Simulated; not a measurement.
Results of a calculation; reference values are marked as such.
Species: the mendelevium ion Md87+. Configuration: [Ne] 3s2 3p2. Code: a radial shooting solver on a logarithmic mesh with Libxc functionals. Model: scalar-relativistic Kohn-Sham, BLYP, spin-polarised, spherical densities, finite nucleus; open shells are filled with parallel spins first (spin-orbit coupling, left out, can overturn this in heavy ions); Fermi nuclear charge, rms radius 5.89 fm (estimated from 0.836 A^(1/3) + 0.57 fm).

Radial electron density D(r) = 4 pi r^2 rho(r):

r (bohr)   D(r) (e/bohr)   spin D(r)
0.0008493          30.16  -0.0000186
0.0009424          34.11    0.000331
0.001046           38.49    0.000864
0.00116            43.32     0.00166
0.001298           49.04     0.00292
0.00144            54.86     0.00463
0.001598           61.15     0.00706
0.001787           68.45      0.0108
0.001983           75.68      0.0157
0.0022             83.30      0.0226
0.002461           91.83      0.0329
0.002731           99.95      0.0463
0.00303            108.1      0.0647
0.003362           116.2      0.0897
0.003761           124.4       0.127
0.004173           131.5       0.174
0.00463            137.7       0.236
0.005179           143.2       0.328
0.005747           146.8       0.440
0.006377           148.9       0.588
0.007132           149.1       0.797
0.007914           147.5        1.05
0.008781           144.3        1.36
0.009744           139.8        1.76
0.0109             134.0        2.28
0.01209            128.5        2.86
0.01342            123.9        3.54
0.01501            120.9        4.36
0.01665            120.8        5.19
0.01848            123.9        6.01
0.02067            131.0        6.83
0.02293            140.7        7.43
0.02545            152.0        7.75
0.02824            163.3        7.69
0.03158            172.9        7.09
0.03505            176.9        6.00
0.03889            174.3        4.49
0.04349            163.4        2.63
0.04826            146.4        1.05
0.05355            124.9      0.0822
0.0599             100.4       0.267
0.06646            80.04        1.93
0.07375            64.69        5.05
0.08183            55.27        9.26
0.09153            50.66        14.1
0.1016             48.93        17.8
0.1127             46.80        19.7
0.126              41.87        19.3
0.1399             34.49        16.8
0.1552             25.54        13.0
0.1736             16.17        8.57
0.1926             9.224        5.08
0.2137             4.563        2.61
0.2371             1.932        1.15
0.2652            0.6338       0.395
0.2943            0.1858       0.121
0.3266           0.04453      0.0302
0.3653          0.007488     0.00531
0.4053          0.001110    0.000821

D(r) has 2 maxima, at r = 0.00685, 0.0356 bohr, and minima at 0.0159 bohr, inside which lie 1.89 electrons.

The run behind this took 0.13 s (wall time) on one thread (processor not recorded).
